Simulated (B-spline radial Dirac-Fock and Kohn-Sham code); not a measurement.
Electron momentum distribution of Th²⁺: Compton profiles

System: thorium as Th²⁺, configuration [Rn] 5f1 6d1.

Model: the impulse approximation on relativistic Hartree-Fock (Dirac-Fock) wave functions, averaged over the configuration. Program: a radial finite-basis atomic code. pz is in atomic units of momentum; subshell profiles are per electron, for a selection of subshells; open shells are spread over both j values by their weights.

```
 pz   J total   J 3p3/2   J 4f5/2   J 5f5/2   J 6d5/2
  0     10.49    0.0390    0.0493     0.216     0.512
0.1     10.47    0.0390    0.0493     0.216     0.512
0.2     10.39    0.0390    0.0493     0.216     0.511
0.3     10.26    0.0390    0.0493     0.216     0.508
0.4     10.05    0.0390    0.0493     0.216     0.498
0.5     9.757    0.0390    0.0493     0.216     0.473
0.6     9.390    0.0390    0.0493     0.215     0.432
0.8     8.504    0.0390    0.0493     0.212     0.315
  1     7.595    0.0390    0.0493     0.203     0.195
1.2     6.825    0.0390    0.0493     0.189     0.107
1.4     6.241    0.0390    0.0493     0.171    0.0538
1.6     5.811    0.0390    0.0493     0.152    0.0263
1.8     5.476    0.0389    0.0493     0.132    0.0139
  2     5.184    0.0389    0.0493     0.113   0.00914
2.5     4.491    0.0388    0.0493    0.0732   0.00751
  3     3.832    0.0387    0.0491    0.0450   0.00685
  4     2.893    0.0380    0.0482    0.0152   0.00315
  5     2.406    0.0369    0.0460   0.00482  0.000998
  7     1.772    0.0328    0.0374   0.00129  0.000441
 10     1.053    0.0232    0.0213   0.00113  0.000244
 15    0.5189   0.00856   0.00605  0.000422  3.54e-05
 20    0.2965   0.00270   0.00156  0.000117  2.97e-05
 30    0.1188   0.00166  0.000121  9.27e-06  1.20e-05
 40   0.05685   0.00121  1.30e-05    < 1e-6  3.01e-06
 60   0.01861  0.000317    < 1e-6    < 1e-6    < 1e-6
100  0.004329  2.22e-05    < 1e-6    < 1e-6    < 1e-6
```

J(0) = 10.49. The 6p3/2 subshell gives the largest part, 18 %.

Mean momentum ⟨p⟩ by subshell (a.u.): 1s1/2 107, 2s1/2 38.0, 2p1/2 49.4, 2p3/2 40.3, 3s1/2 18.9, 3p1/2 22.5, 3p3/2 19.8, 3d3/2 23.8, 3d5/2 22.9, 4s1/2 10.1, 4p1/2 11.3, 4p3/2 10.2, 4d3/2 11.4, 4d5/2 11.1, 4f5/2 12.0, 4f7/2 11.9, 5s1/2 4.90, 5p1/2 5.27, 5p3/2 4.75, 5d3/2 4.76, 5d5/2 4.60, 5f5/2 3.16, 5f7/2 3.09, 6s1/2 2.05, 6p1/2 2.09, 6p3/2 1.83, 6d3/2 1.39, 6d5/2 1.35.

Values without a named source are computed, but for edge energies of neutral atoms, which are taken from tables.
